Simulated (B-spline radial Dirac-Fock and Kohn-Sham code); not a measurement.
Kohn-Sham estimates against Dirac-Fock for the levels of Bk⁵⁸⁺

System: berkelium as Bk⁵⁸⁺, [Kr] 4d3.

The density-functional columns are spherical, spin-unpolarised Dirac-Kohn-Sham results without Breit or QED terms: −ε is minus the orbital energy of the initial state and ΔSCF the difference of two total energies. The reference in the last column comes from relaxed Dirac-Fock hole states (ΔSCF) with Breit and QED corrections and a finite nucleus. All numbers are from a radial finite-basis atomic code, in eV; a selection of levels is shown. The Kohn-Sham columns are given as differences from the reference. For the 1s level of heavy atoms much of the gap between ΔSCF and the reference is the Breit and QED part, -891.6 eV here; for other levels the error of the functional can be larger.

```
     level  LDA −ε − DF  LDA ΔSCF − DF  Dirac-Fock
    K (1s)        +11.8         +893.9    134883.6
   L1 (2s)       -217.8          -16.1     28586.6
L2 (2p1/2)       -134.1         +121.2     27696.5
L3 (2p3/2)       -188.1          +11.6     22753.6
   M1 (3s)       -144.3          -62.5      9750.3
M2 (3p1/2)       -115.4          -28.0      9356.6
M3 (3p3/2)       -115.3          -38.5      8155.2
M4 (3d3/2)        -84.1           +4.8      7559.4
M5 (3d5/2)        -87.8           -2.3      7324.4
   N1 (4s)        -59.1          -16.5      4552.2
N2 (4p1/2)        -36.6           +6.9      4365.3
N3 (4p3/2)        -40.5           -1.0      3967.7
 N4,5 (4d)        -35.0           +5.8      3664.8
```

Values without a named source are computed, but for edge energies of neutral atoms, which are taken from tables.
